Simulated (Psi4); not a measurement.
HLiO (SMILES [Li][OH]), singlet, at a GFN2-xTB geometry (such geometries of metal compounds can be far from the true shape). Base run: B3LYP/aug-cc-pVDZ run with Psi4.

Here is a job for Psi4.
```
memory 2 GB

molecule mol {
0 1
Li   -0.000000   -0.000000   -1.222438
O     0.000000    0.000000    0.302062
H     0.000000    0.000000    1.250819
}

set {
  basis aug-cc-pvdz
  reference rks
}

energy('b3lyp')
print_variables()
```

Variants of this job, named by their change:

```csv
change,ΔE vs base (mEh),basis functions,orbitals kept,dipole (D),SCF cycles
base,0.000,55,55,4.18,8
puream = off,?,?,?,4.18,9
s_tolerance = 1e-4 (with s_orthogonalization canonical),0.000,55,55,4.18,8
s_tolerance = 1e-5 (with s_orthogonalization canonical),0.000,55,55,4.18,8
s_tolerance = 1e-3 (with s_orthogonalization canonical),0.000,55,55,4.18,8
s_tolerance = 1e-6 (with s_orthogonalization canonical),0.000,55,55,4.18,8
s_orthogonalization = symmetric,0.000,55,55,4.18,8
s_orthogonalization = partialcholesky,0.000,55,55,4.18,8
s_tolerance = 1e-2 (with s_orthogonalization canonical),?,55,?,?,8
```

Complete the blanks.


- puream = off, ΔE vs base (mEh): -1.927
- puream = off, basis functions: 59
- puream = off, orbitals kept: 59
- s_tolerance = 1e-2 (with s_orthogonalization canonical), ΔE vs base (mEh): 4.575
- s_tolerance = 1e-2 (with s_orthogonalization canonical), orbitals kept: 53
- s_tolerance = 1e-2 (with s_orthogonalization canonical), dipole (D): 4.23
